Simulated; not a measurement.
**Nudged elastic band run: ClH3OSn**

Input file:

```yaml
crystal:
  periodic: [false, false, false]
  atoms:
    - { symbol: Sn, position_ang: [0.059411, -0.104489, 0.37618] }
    - { symbol: H, position_ang: [0.055724, 0.00244, 2.092998] }
    - { symbol: Cl, position_ang: [2.29599, 0.197627, -0.411112] }
    - { symbol: O, position_ang: [-1.038866, 1.478947, -0.203994] }
    - { symbol: H, position_ang: [-1.055207, 1.541408, -1.179225] }
    - { symbol: H, position_ang: [-0.509253, -1.567733, -0.354848] }
basis:
  gaussian: { orbitals: def2-SVP }
hamiltonian:
  xc: revpbe
neb:
  order_check: false
  images: 5
  f_tol: 0.05
  max_iterations: 60
  final_atoms:
    - { symbol: Sn, position_ang: [-1.09890778, -0.56841971, 0.34909051] }
    - { symbol: H, position_ang: [1.8770754, 0.6721021, 1.90651346] }
    - { symbol: Cl, position_ang: [2.10300435, -0.11289246, 0.8950966] }
    - { symbol: O, position_ang: [-1.41550374, 1.34405202, -0.31683529] }
    - { symbol: H, position_ang: [-1.15041029, 1.42076245, -1.25417278] }
    - { symbol: H, position_ang: [-0.50745893, -1.2074044, -1.25969351] }
  initial_path:
    images:
      - { positions_ang: [[0.059411, -0.104489, 0.37618], [0.055724, 0.00244, 2.092998], [2.29599, 0.197627, -0.411112], [-1.038866, 1.478947, -0.203994], [-1.055207, 1.541408, -1.179225], [-0.509253, -1.567733, -0.354848]] }
      - { positions_ang: [[0.03838751, -0.07015948, 0.25261685], [0.34857589, 0.00988014, 1.96313914], [2.36762947, 0.12609568, -0.03915456], [-0.99683209, 1.51745911, -0.36092073], [-1.32855941, 1.48455054, -1.08074599], [-0.62140236, -1.51962598, -0.41493572]] }
      - { positions_ang: [[0.01736402, -0.03582996, 0.12905371], [0.64142777, 0.01732027, 1.83328029], [2.43926894, 0.05456435, 0.33280288], [-0.95479818, 1.55597122, -0.51784746], [-1.60191182, 1.42769308, -0.98226699], [-0.73355173, -1.47151897, -0.47502343]] }
      - { positions_ang: [[-0.00365947, -0.00150044, 0.00549056], [0.93427966, 0.02476041, 1.70342143], [2.51090841, -0.01696697, 0.70476032], [-0.91276427, 1.59448334, -0.67477419], [-1.87526423, 1.37083562, -0.88378798], [-0.84570109, -1.42341195, -0.53511115]] }
      - { positions_ang: [[-0.36874224, -0.19047353, 0.12002388], [1.2485449, 0.24054097, 1.77111878], [2.37494039, -0.04894213, 0.76820575], [-1.0803441, 1.51100623, -0.55546122], [-1.63364625, 1.3874779, -1.00724958], [-0.7329537, -1.35140944, -0.7766386]] }
      - { positions_ang: [[-0.73382501, -0.37944662, 0.23455719], [1.56281015, 0.45632153, 1.83881612], [2.23897237, -0.0809173, 0.83165118], [-1.24792392, 1.42752913, -0.43614826], [-1.39202827, 1.40412018, -1.13071118], [-0.62020632, -1.27940692, -1.01816605]] }
      - { positions_ang: [[-1.09890778, -0.56841971, 0.34909051], [1.8770754, 0.6721021, 1.90651346], [2.10300435, -0.11289246, 0.8950966], [-1.41550374, 1.34405202, -0.31683529], [-1.15041029, 1.42076245, -1.25417278], [-0.50745893, -1.2074044, -1.25969351]] }
```

Launched with:

```bash
$ dft run input.yaml --threads 1 --pin off --max-ram 2048MiB --backend cpu --events-out ev --progress --plain --runs-dir out
```

Output, in part (warnings, iteration lines, the closing report on the highest movable image, with atoms numbered from 0):

```
NEB end point (image 0): max|allowed force component| = 9.757e-3 eV/Å (the criterion of neb.relax_end_points is 1.000e-2)
NEB end point (image 6): max|allowed force component| = 2.387e-2 eV/Å (the criterion of neb.relax_end_points is 1.000e-2)
NEB iter   1: max|band force component| = 3.407e1 eV/Å  barrier→ = 5.6291 eV  barrier← = 4.8800 eV  Δτ_max = 0.2000 Å  (196 SCF iters)
NEB iter   2: max|band force component| = 1.859e0 eV/Å  barrier→ = 1.9040 eV  barrier← = 1.1548 eV  Δτ_max = 0.1961 Å  (155 SCF iters)
NEB iter   3: max|band force component| = 9.788e-1 eV/Å  barrier→ = 1.6741 eV  barrier← = 0.9250 eV  Δτ_max = 0.2000 Å  (153 SCF iters)
NEB iter   4: max|band force component| = 7.578e0 eV/Å  barrier→ = 1.7869 eV  barrier← = 1.0377 eV  Δτ_max = 0.1004 Å  (153 SCF iters)
NEB iter   5: max|band force component| = 3.161e0 eV/Å  barrier→ = 1.6499 eV  barrier← = 0.9008 eV  Δτ_max = 0.1007 Å  (142 SCF iters)
NEB iter   6: max|band force component| = 5.340e-1 eV/Å  barrier→ = 1.4624 eV  barrier← = 0.7133 eV  Δτ_max = 0.2000 Å  (142 SCF iters)
NEB iter   7: max|band force component| = 6.239e-1 eV/Å  barrier→ = 1.3394 eV  barrier← = 0.5903 eV  Δτ_max = 0.0997 Å  (149 SCF iters)
NEB iter   8: max|band force component| = 5.252e-1 eV/Å  barrier→ = 1.4517 eV  barrier← = 0.7026 eV  Δτ_max = 0.1006 Å  (139 SCF iters)
NEB iter   9: max|band force component| = 6.421e-1 eV/Å  barrier→ = 1.3648 eV  barrier← = 0.6157 eV  Δτ_max = 0.0500 Å  (137 SCF iters)
NEB iter  10: max|band force component| = 9.057e-1 eV/Å  barrier→ = 1.3745 eV  barrier← = 0.6254 eV  CI = image 2  Δτ_max = 0.0501 Å  (135 SCF iters)
NEB iter  11: max|band force component| = 7.353e-1 eV/Å  barrier→ = 1.4637 eV  barrier← = 0.7146 eV  CI = image 2  Δτ_max = 0.1004 Å  (135 SCF iters)
NEB iter  12: max|band force component| = 3.351e-1 eV/Å  barrier→ = 1.5724 eV  barrier← = 0.8233 eV  CI = image 2  Δτ_max = 0.1555 Å  (142 SCF iters)
NEB iter  13: max|band force component| = 1.418e-1 eV/Å  barrier→ = 1.5798 eV  barrier← = 0.8306 eV  CI = image 2  Δτ_max = 0.0888 Å  (135 SCF iters)
NEB iter  14: max|band force component| = 6.301e-2 eV/Å  barrier→ = 1.5791 eV  barrier← = 0.8300 eV  CI = image 2  Δτ_max = 0.0076 Å  (135 SCF iters)
NEB iter  15: max|band force component| = 3.576e-2 eV/Å  barrier→ = 1.5791 eV  barrier← = 0.8299 eV  CI = image 2  Δτ_max = 0.0000 Å  (249 SCF iters)
Total energy: -20442.01385356 eV, -751.2301530236 hartree
Atom 0 at    -0.367265    -0.133111     0.522060 Å, force    -0.003162     0.006663    -0.003524 eV/Å
Atom 1 at     1.003210     0.083812     1.647512 Å, force     0.001830    -0.000567     0.000957 eV/Å
Atom 2 at     2.311666     0.087759     0.344228 Å, force    -0.000462     0.000044     0.000665 eV/Å
Atom 3 at    -1.115585     1.548343    -0.315943 Å, force     0.002284    -0.014013    -0.005252 eV/Å
Atom 4 at    -1.325538     1.389611    -1.258327 Å, force    -0.000645     0.006809     0.005502 eV/Å
Atom 5 at    -0.698689    -1.428213    -0.619531 Å, force     0.000155     0.001064     0.001652 eV/Å
Dipole moment:    -0.527065    -0.315981    -0.040274 e Å
```

It converged. A vibrational analysis at the climbing image gives one clearly imaginary mode, 843i cm⁻¹: a first-order saddle point. The orbitals stay closed-shell, which can raise the energy where a bond breaks towards radicals; this wasn't checked here.

Final band (atoms are numbered from 1 in the order of the input):

```tsv
image	path coordinate (Å)	energy (eV)	Sn1–H2 (Å)	Sn1–Cl3 (Å)	H2–Cl3 (Å)
0	0.00	0.00	1.72	2.39	3.37
1	0.77	0.45	1.69	2.42	2.68
2	1.55	1.58	1.79	2.69	1.85
3	2.06	1.02	2.17	2.97	1.38
4	2.57	0.82	2.77	3.25	1.30
5	3.08	0.76	3.35	3.26	1.30
6	3.60	0.75	3.58	3.28	1.30
```

The run took 71 s on 1 thread of Intel(R) Xeon(R) 6975P-C (Granite Rapids), with other jobs on the host, peak memory 0.13 GiB.
